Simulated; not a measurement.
Reactions of `C[O][GeH]([CH3])[SeH]`.

Calculated with an electronic-structure code (gas phase, PBE0-D4/def2-TZVP geometries, no zero-point term in ΔE). CCSD(T)/CBS adds triple-zeta CCSD(T) − MP2 to the extrapolated MP2 energy (def2 sets, frozen cores). This one scheme is used for every species. Elements past krypton have def2 core potentials. For Ge, In, Se, Sn outer-core shells are correlated without core-valence functions, which leaves a few kJ/mol of doubt a bond. Scalar relativity is left out up to krypton. Each species was taken in one conformer, which may not be the lowest.

Problem. Order these by ΔE at CCSD(T)/CBS, lowest first. (An estimate is asked.)
A. `C[O][GeH]([CH3])[SeH]` + `BOCO` → `OCOB[SeH]` + `C[O][GeH2][CH3]`
B. `C[O][GeH]([CH3])[SeH]` + `[Cl][InH2]` → `[Cl][InH][SeH]` + `C[O][GeH2][CH3]`
C. `C[O][GeH]([CH3])[SeH]` → `[CH3][GeH2][SeH]` + `C=O`
D. `C[O][GeH]([CH3])[SeH]` + `OC(S)S` → `OC(S)(S)[SeH]` + `C[O][GeH2][CH3]`
E. `C[O][GeH]([CH3])[SeH]` + `[Cl][SnH3]` → `[Cl][SnH2][SeH]` + `C[O][GeH2][CH3]`

Solution. B (-46.4 kJ/mol), E (-15.1 kJ/mol), A (+7.8 kJ/mol), D (+125.0 kJ/mol), C (+146.1 kJ/mol).

Largest T1 diagnostic: 0.015, for `C=O`.

Wall-clock times of runs on species here: PBE0-D4/def2-TZVP vibrational analysis (10 runs), 4 s to 8.5 min each. They ran on 2 to 4 threads of various Arm Neoverse and Intel Xeon processors (where recorded). Some shared hosts; development build.
